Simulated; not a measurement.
Values are calculated unless marked as measured or tabulated.
Ionisation ladder of caesium, from Cs XLV to Cs LV. Each ion is in the ground configuration listed by NIST, and IE = E(next ion) - E(this ion), with E = 0 for the bare nucleus. Level of theory: scalar-relativistic Kohn-Sham, exchange-only LDA, spin-polarised, spherical densities, point nucleus; open shells are filled with parallel spins first (spin-orbit coupling, left out, can overturn this in heavy ions) (a radial shooting solver on a logarithmic mesh with Libxc functionals).

species	configuration	E (hartree)	IE, Delta-SCF (eV)	-e(HOMO) (eV)	HOMO	<r> HOMO (bohr)	IE, NIST (eV)	kind	error (eV)
Cs XLV	[Ne] 3s1	-5910.1931	3490.1	3453.7	3s up	0.264	3485	theory	+5.1
Cs XLVI	[Ne]	-5781.9347	8104.2	7990.6	2p	0.0960	7989	theory	+115.2
Cs XLVII	[He] 2s2 2p5	-5484.1113	8335.7	8222.8	2p down	0.0953	8224	theory	+111.7
Cs XLVIII	[He] 2s2 2p4	-5177.7809	8563.1	8452.9	2p down	0.0946	8484	theory	+79.1
Cs XLIX	[He] 2s2 2p3	-4863.0926	8875.4	8756.7	2p up	0.0936	8726	theory	+149.4
Cs L	[He] 2s2 2p2	-4536.9287	9116.2	8998.1	2p up	0.0929	9350	theory	-233.8
Cs LI	[He] 2s2 2p1	-4201.9156	9352.7	9237.5	2p up	0.0922	9629	theory	-276.3
Cs LII	[He] 2s2	-3858.2089	9979.5	9892.9	2s	0.106	9974	theory	+5.5
Cs LIII	[He] 2s1	-3491.4685	10212.9	10125.0	2s up	0.106	10208.8	theory	+4.2
Cs LIV	[He]	-3116.1502	41901	41550	1s	0.0260	41861.1	theory	+40.0
Cs LV	1s1	-1576.3157	42894	42538	1s up	0.0258	42913.1	theory	-19.4

Reference values: NIST Atomic Spectra Database (exp. = measured, semi-emp. = semi-empirical, theory = theoretical value adopted there). The ionisation energy per charge of the ion left behind rises most, in proportion, at Cs LIV ([He]), from 192.70 to 775.95 eV. Open shells are spherical and high-spin; term and fine-structure splittings are not resolved. Spin-orbit splitting is averaged out at the scalar-relativistic level. Nuclear size, the Breit interaction and QED, all absent here, shift the 1s and 2s values of heavy ions.

Run times: 11 timed runs behind this took 0.03 to 0.09 s of wall time each (median 0.07 s), on one thread (processor not recorded).
